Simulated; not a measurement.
Results of a calculation; reference values are marked as such.
Nb26+, 15 electrons, occupied as [Ne] 3s2 3p3.

Level of theory: Dirac Kohn-Sham, LDA (Slater exchange, Perdew-Wang correlation), spin-unpolarised, spherical densities, point nucleus; open shells are shared between the two j in proportion to 2j + 1; speed of light set to 13703.6 atomic units (100 times the physical value, a model run) (a radial shooting solver on a logarithmic mesh with Libxc functionals).

Energy parts (eV):
total: -89491.791
kinetic: 89457.393
electron-nucleus: -192644.752
Hartree: 15684.626
exchange-correlation: -1989.058

Orbitals (lengths in bohr, moments of r in powers of bohr; r(90%) holds 90 % of the orbital's charge):
\begin{tabular}{lrrrrr}
orbital & occ. & eigenvalue (eV) & <r^4> & <r> & r(90%) \\ \hline
1s1/2 & 2 & -19570.12 & 8.719e-06 & 0.03723 & 0.0662 \\
2s1/2 & 2 & -3714.706 & 0.001556 & 0.1610 & 0.247 \\
2p1/2 & 2 & -3523.872 & 0.001035 & 0.1379 & 0.223 \\
2p3/2 & 4 & -3523.863 & 0.001035 & 0.1379 & 0.223 \\
3s1/2 & 2 & -1389.428 & 0.04690 & 0.3974 & 0.576 \\
3p1/2 & 1 & -1322.300 & 0.04272 & 0.3820 & 0.565 \\
3p3/2 & 2 & -1322.298 & 0.04272 & 0.3820 & 0.565 \\
\end{tabular}

The highest occupied level is 3p3/2 at -1322.3 eV. The density falls to 0.001 e/bohr^3 at r = 1.05 bohr.

The calculation behind this took 0.06 s on one thread (processor not recorded).
